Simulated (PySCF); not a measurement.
## TDDFT excited states: C4H4BF3

Species: C4H4BF3.
Atom-mapped SMILES: `[F:1]/[CH:2]=[C:3]1/[CH2:4][C@@H:5]1[B:6]([F:7])[F:8]` (hydrogens: H9 on C2; H10, H11 on C4; H12 on C5)

Structure used (GFN2-xTB), in Å, numbered top down from 1:
```xyz
12
C4H4BF3 angstrom
F      2.579    0.675    0.633
C      1.949   -0.279   -0.083
C      0.656   -0.445   -0.027
C     -0.544   -1.141   -0.450
C     -0.630    0.015    0.556
B     -1.218    1.386    0.122
F     -1.804    2.212    0.965
F     -1.192    1.809   -1.127
H      2.638   -0.863   -0.676
H     -0.724   -2.139   -0.080
H     -0.916   -0.964   -1.449
H     -0.793   -0.268    1.590
```

Theory: TDDFT wB97X-D/def2-SVPD, vertical, gas phase, core orbitals frozen in the response (PySCF 2.14.0, density-fitted response routines).

```tsv
state	E (eV)	E (hartree)	f	main configurations (H = HOMO, L = LUMO)
S1	6.75	0.2482	0.030	H→L (61%), H→L+1 (18%), H→L+2 (11%)
S2	7.37	0.2710	0.302	H→L+1 (62%), H→L (25%)
S3	7.61	0.2795	0.099	H→L+2 (61%), H→L+4 (25%)
S4	7.73	0.2840	0.0016	H-1→L (64%), H-1→L+1 (26%)
S5	7.98	0.2932	0.0018	H→L+3 (70%)
S6	8.10	0.2978	0.013	H-2→L (80%), H-2→L+1 (15%)
S7	8.40	0.3088	0.038	H→L+4 (37%), H→L+2 (12%), H-1→L+1 (9%)
S8	8.49	0.3121	0.076	H-1→L+1 (33%), H-1→L (19%), H-1→L+2 (15%)
```

Triplets (Tamm–Dancoff): T1 4.58 eV, H→L (55%), H→L+1 (30%); T2 6.53 eV, H→L+1 (35%), H→L (32%), H→L+2 (14%); T3 7.23 eV, H-1→L (83%), H-1→L+1 (10%).

The lowest singlet lies at 6.75 eV (184 nm, vacuum ultraviolet) and is of moderate strength; its leading configuration is HOMO→LUMO (61%). The most intense listed level is S2 at 7.37 eV (168 nm, f = 0.302), 0.62 eV above S1. Löwdin shares by element: HOMO carbon 71% or more, fluorine 15% or more; LUMO carbon 42% or more, boron 20% (atoms not listed hold the other 37%). Of the 8 states listed, 6 reach f = 0.01 and none stays under 0.0005. The listed states span 1.74 eV, and the widest gap between neighbours is 0.62 eV (S1 to S2). The oscillator strengths of these states sum to 0.561; summed over the whole spectrum of an exact calculation they would give the number of electrons, 60 (Thomas–Reiche–Kuhn). The window holds the lowest 8 singlets.

One conformer stands for the species.

Timing: the TDDFT wB97X-D/def2-SVPD run behind this (12 atoms in its input) needed 35 s of wall time on one thread (processor not recorded).
